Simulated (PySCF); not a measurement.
Intended: Br$_{4}$Sn, charge -1, doublet, geometry from GFN2-xTB (such geometries of metal compounds can be far from the true shape) (a state made from the parent by changing its charge; the spin is typed, not shown lowest) (core potentials on Sn), DF-HF/def2-SVP (PySCF).

The PySCF input:
```python
from pyscf import gto, scf

mol = gto.Mole()
mol.atom = '''
Br
Sn 1 2.704481
Br 2 2.704481 1 109.471221
Br 2 2.704481 1 109.471221 3 -120.000000
Br 2 2.704481 1 109.471221 3 120.000000
'''
mol.basis = '6-311g**'
mol.charge = -1
mol.spin = 1
mol.verbose = 4
mol.build()

mf = scf.UHF(mol)
mf = mf.density_fit(auxbasis='def2-universal-jkfit')
mf.kernel()
```

The log (banner, timings and long lists left out):

```
Traceback (most recent call last):
  File "site-packages/pyscf/gto/basis/__init__.py", line 718, in load
  File "site-packages/pyscf/gto/basis/parse_nwchem.py", line 102, in load
pyscf.lib.exceptions.BasisNotFoundError: Basis set not found for Sn

During handling of the above exception, another exception occurred:

Traceback (most recent call last):
  File "site-packages/pyscf/gto/basis/__init__.py", line 737, in load
  File "site-packages/basis_set_exchange/api.py", line 246, in get_basis
KeyError: 'Element sn (Z=50) not found in basis 6-311g** version 0'

During handling of the above exception, another exception occurred:

Traceback (most recent call last):
  File "input.py", line 15, in <module>
  File "site-packages/pyscf/gto/mole.py", line 2563, in build
  File "site-packages/pyscf/gto/mole.py", line 458, in format_basis
  File "site-packages/pyscf/gto/mole.py", line 493, in converter
  File "site-packages/pyscf/gto/mole.py", line 486, in load
  File "site-packages/pyscf/gto/basis/__init__.py", line 740, in load
pyscf.lib.exceptions.BasisNotFoundError: Basis set not found for Sn in 6-311g**
```

Problem. Diagnose this run.

Solution. 6-311G** has no functions for one of the elements. The program stops before any SCF cycle: `pyscf.lib.exceptions.BasisNotFoundError: Basis set not found for Sn in 6-311g**`. Mend: use a set that covers all elements, such as def2-SVP.
```diff
 '''
-mol.basis = '6-311g**'
+mol.basis = 'def2-svp'
+mol.ecp = {'Sn': 'def2-svp'}
 mol.charge = -1
```
The mended run converges to -10502.01915 Eh.
